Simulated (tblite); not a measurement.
Parent: `[CH3:1][C:2]([CH3:3])=[C:4]([CH:5]=[O:6])[CH2:7][SiH2:8][Cl:9]` with C2–C4–C5–O6 -179°, C2–C4–C7–Si8 176°, C4–C7–Si8–Cl9 -177°, C6H11ClOSi.

Structures optimised with GFN2-xTB, isolated species. One conformer each, not checked by frequencies here.

```json
{"coordinate of the parent": "C1–C2", "value": "1.492 Å"}
{"coordinate of the parent": "C2–C3", "value": "1.494 Å"}
{"coordinate of the parent": "C2=C4", "value": "1.356 Å"}
{"coordinate of the parent": "C4–C5", "value": "1.437 Å"}
{"coordinate of the parent": "C5=O6", "value": "1.220 Å"}
{"coordinate of the parent": "C4–C7", "value": "1.497 Å"}
{"coordinate of the parent": "C7–Si8", "value": "1.915 Å"}
{"coordinate of the parent": "Si8–Cl9", "value": "2.080 Å"}
{"coordinate of the parent": "C1–C2–C3", "value": "114.5°"}
{"coordinate of the parent": "C1–C2–C4", "value": "125.9°"}
{"coordinate of the parent": "C3–C2–C4", "value": "119.6°"}
{"coordinate of the parent": "C2–C4–C5", "value": "123.8°"}
{"coordinate of the parent": "C2–C4–C7", "value": "122.1°"}
{"coordinate of the parent": "C5–C4–C7", "value": "114.1°"}
{"coordinate of the parent": "C4–C5–O6", "value": "122.7°"}
{"coordinate of the parent": "C4–C7–Si8", "value": "114.0°"}
{"coordinate of the parent": "C7–Si8–Cl9", "value": "99.0°"}
```

Task: How does the shared frame change in `[CH3:1]/[C:2]([CH:3]=[O:4])=[C:5](/[CH:6]=[O:7])[CH2:8][SiH2:9][Cl:10]` with C1–C2–C3–O4 3°, C2–C5–C6–O7 -156°, C2–C5–C8–Si9 134°, C5–C8–Si9–Cl10 -147°, C6H9ClO2Si? Atoms pair as C1 = C3, C2 = C2, C3 = C1, C4 = C5, C5 = C6, O6 = O7, C7 = C8, Si8 = Si9, Cl9 = Cl10 (parent first).

Result: 
```json
{"parent": "C1–C2", "relative": "C3–C2", "value in the relative": "1.469 Å", "change": "-0.023"}
{"parent": "C2–C3", "relative": "C2–C1", "value in the relative": "1.496 Å", "change": "+0.002"}
{"parent": "C2=C4", "relative": "C2=C5", "value in the relative": "1.361 Å", "change": "+0.005"}
{"parent": "C4–C5", "relative": "C5–C6", "value in the relative": "1.458 Å", "change": "+0.021"}
{"parent": "C5=O6", "relative": "C6=O7", "value in the relative": "1.213 Å", "change": "-0.007"}
{"parent": "C4–C7", "relative": "C5–C8", "value in the relative": "1.481 Å", "change": "-0.016"}
{"parent": "C7–Si8", "relative": "C8–Si9", "value in the relative": "1.932 Å", "change": "+0.017"}
{"parent": "Si8–Cl9", "relative": "Si9–Cl10", "value in the relative": "2.050 Å", "change": "-0.030"}
{"parent": "C1–C2–C3", "relative": "C3–C2–C1", "value in the relative": "115.1°", "change": "+0.6"}
{"parent": "C1–C2–C4", "relative": "C3–C2–C5", "value in the relative": "122.7°", "change": "-3.2"}
{"parent": "C3–C2–C4", "relative": "C1–C2–C5", "value in the relative": "122.2°", "change": "+2.6"}
{"parent": "C2–C4–C5", "relative": "C2–C5–C6", "value in the relative": "124.3°", "change": "+0.5"}
{"parent": "C2–C4–C7", "relative": "C2–C5–C8", "value in the relative": "123.9°", "change": "+1.8"}
{"parent": "C5–C4–C7", "relative": "C6–C5–C8", "value in the relative": "111.7°", "change": "-2.4"}
{"parent": "C4–C5–O6", "relative": "C5–C6–O7", "value in the relative": "121.7°", "change": "-1.0"}
{"parent": "C4–C7–Si8", "relative": "C5–C8–Si9", "value in the relative": "111.1°", "change": "-2.9"}
{"parent": "C7–Si8–Cl9", "relative": "C8–Si9–Cl10", "value in the relative": "101.0°", "change": "+2.0"}
```

Of the parent's bonds, Si8–Cl9 changes most (-0.030 Å). Bonds of the relative outside the shared frame: C3=O4 1.206 Å.

The numbers are calculated, not measured.

Time and hardware: of two timed runs behind this (GFN2-xTB geometry optimisation; inputs of 19 to 20 atoms), the shorter took 2.3 s of wall time and the longer 5 s, on one thread of Intel Xeon at 2.5 GHz or Intel Xeon at 2.7 GHz. The hosts were shared with other jobs.
